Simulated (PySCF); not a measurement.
A side-by-side comparison of computed properties.

First species: C3H12SSi3.
Z-matrix (Å and degrees, GFN2-xTB geometry), rows numbered from 1:
```
C 
Si  1  1.8986
S   2  2.1770  1  110.42
Si  3  2.1338  2  102.87  1   -63.06
C   2  1.9190  1  116.12  3  -130.29
Si  5  1.9202  2   91.39  1  -119.99
C   2  1.9149  1  117.73  3   126.63
H   1  1.0847  2  110.73  3  -170.94
H   1  1.0855  2  110.98  3   -50.96
H   1  1.0860  2  111.16  3    68.99
H   4  1.4521  3  103.45  2  -174.62
H   4  1.4596  3  109.33  2    65.71
H   4  1.4589  3  109.28  2   -54.50
H   5  1.0862  2  114.67  1    -1.80
H   5  1.0865  2  114.79  1   122.51
H   6  1.4611  5  114.45  2  -117.32
H   6  1.4644  5  112.96  2   114.58
H   7  1.0858  2  114.49  1     0.32
H   7  1.0855  2  114.37  1  -123.50
```

Second species: C4H7FO.
InChI=1S/C4H7FO/c1-2-6-4-3-5/h3-4H,2H2,1H3/b4-3+

Levels: PBE0/pcSseg-1 for dipole moment, HOMO energy, LUMO energy and HOMO–LUMO gap; GFN2-xTB for rotational constant A and rotational constant C. Geometries: GFN2-xTB. Each species is one conformer at its optimised geometry, gas phase, non-relativistic unless stated. Electronic properties by PySCF.

The conformers computed, where there is a choice (atom-mapped SMILES and torsion angles):
- `[CH3:1][Si:2]1([S:3][SiH3:4])[CH2:5][SiH2:6][CH2:7]1`: C1–Si2–S3–Si4 -63°
- `[CH3:1][CH2:2][O:3]/[CH:4]=[CH:5]/[F:6]`: C1–C2–O3–C4 180°, C2–O3–C4–C5 0°

Values for the first species:

* Dipole moment: 1.85 D
* HOMO energy: -7.10 eV
* LUMO energy: 0.07 eV
* HOMO–LUMO gap: 7.17 eV
* Rotational constant A: 2.095 GHz
* Rotational constant C: 0.664 GHz

**Question.** Estimate the same properties for the second species, and the change in each.

**Answer.** 
| property | first | second | second less first |
| --- | --- | --- | --- |
| dipole moment | 1.85 D | 2.40 D | +0.55 D |
| HOMO energy | -7.10 eV | -6.57 eV | +0.53 eV |
| LUMO energy | 0.07 eV | 1.06 eV | +0.99 eV |
| HOMO–LUMO gap | 7.17 eV | 7.63 eV | +0.46 eV |
| rotational constant A | 2.095 GHz | 15.655 GHz | +13.560 GHz |
| rotational constant C | 0.664 GHz | 1.356 GHz | +0.692 GHz |

On the first: The dipole matches unit charges of opposite sign 0.38 Å apart (1 e·Å = 4.8032 D).

On the second: The dipole equals about 8.0 × 10⁻³⁰ C·m (1 D = 3.33564 × 10⁻³⁰ C·m).

Cost: of two timed runs behind this (PBE0/pcSseg-1 NMR shielding; inputs of 13 to 19 atoms), the shorter took 15 s of wall time and the longer 2.2 min, on one thread of Intel Xeon at 2.5 GHz (where recorded). Some hosts were shared with other jobs, which can slow a run.
